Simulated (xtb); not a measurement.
xtb was given this input:
```
$ xtb mol.xyz --gfn 2 --uhf 1 --opt vtight --json

# file mol.xyz
5

C     -0.04893496     0.15234376    -0.65406149
C     -0.05366893     0.19252614     0.76063619
N      0.02622922     0.19883747     1.98630122
H      0.91323338    -0.29416559    -1.05405680
H     -0.87502584    -0.28762567    -1.04700082
```

Question: Predict the total energy at the end of the optimisation from GFN2-xTB in xtb.

Answer: -8.102623 Ha

Question: Estimate the dipole moment that GFN2-xTB returns for this input.

Answer: 3.60 D
